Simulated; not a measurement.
Reactions of CH8OSi2 (`C[SiH](O)[SiH3]`).

Computed with an electronic-structure code on PBE0-D4/def2-TZVP structures; ΔE is electronic, products minus reactants. CCSD(T)/CBS is the MP2 limit (def2-TZVPP, def2-QZVPP) plus CCSD(T) − MP2 in def2-TZVPP, frozen cores. This one scheme is used for every species. Functionals use def2-TZVPP. B3LYP here is the variant with VWN-RPA as its local correlation; programs differ in this. No spin–orbit coupling; open shells (•) take unrestricted orbitals. For As, Ge, Se outer-core shells are correlated without core-valence functions, which leaves a few kJ/mol of doubt a bond. Scalar relativity is left out up to krypton. One conformer a species, not always the lowest.

| reaction | CCSD(T)/CBS(def2) (kJ/mol) |
| --- | --- |
| `C[SiH](O)[SiH3]` + `C=N[SiH2]Cl` → `C=N[SiH](C)Cl` + `O[SiH2][SiH3]` | -6 |
| `C[SiH](O)[SiH3]` + `C=N` → `C=N[SiH](C)[SiH3]` + H₂O | 48 |
| `C[SiH](O)[SiH3]` + `[OH][GeH2][OH]` → `C[SiH](O)[O][GeH2][OH]` + SiH₄ | -150 |
| `C[SiH](O)[SiH3]` + CH₃OH → `CO[SiH](C)[SiH3]` + H₂O | -6 |
| `C[SiH](O)[SiH3]` + arsine → `C[SiH]([SiH3])[AsH2]` + H₂O | ? |
| `C[SiH](O)[SiH3]` + HCl → `O[SiH]([SiH3])Cl` + CH₄ | ? |
| `C[SiH](O)[SiH3]` → `[CH3]`• + `O[SiH][SiH3]`• | 388 |
| `C[SiH](O)[SiH3]` + `C=C[SiH](O)O` → `C=C[Si@@H](O)O[Si@@H](C)O` + SiH₄ | -146 |
| `C[SiH](O)[SiH3]` + `N[SiH3]` → `O[SiH]([SiH3])N[SiH3]` + CH₄ | ? |
| `C[SiH](O)[SiH3]` + H₂Se → `C[SiH]([SiH3])[SeH]` + H₂O | 13 |

Fill in the missing values. (Best estimate.)

Computed: `C[SiH](O)[SiH3]` + arsine → `C[SiH]([SiH3])[AsH2]` + H₂O: +43.8 kJ/mol; `C[SiH](O)[SiH3]` + HCl → `O[SiH]([SiH3])Cl` + CH₄: -113.4 kJ/mol; `C[SiH](O)[SiH3]` + `N[SiH3]` → `O[SiH]([SiH3])N[SiH3]` + CH₄: -79.5 kJ/mol.

Largest T1 diagnostic: 0.016, for `O[SiH][SiH3]`•.

Wall-clock times of runs on species here (2 to 18 atoms): PBE0-D4/def2-TZVPP single point (25 runs), 0.2 to 7 s each on 2 to 4 threads, plus one NVIDIA H100 GPU for 4 of the runs; PBE0-D4/def2-TZVP relaxation (25 runs), 0.65 to 73 s each on 2 to 4 threads, plus one NVIDIA H100 GPU for 4 of the runs. They ran on various AMD EPYC and Arm Neoverse processors (where recorded). Some hosts and some GPUs were shared, so the times are rough. The program was a development build.
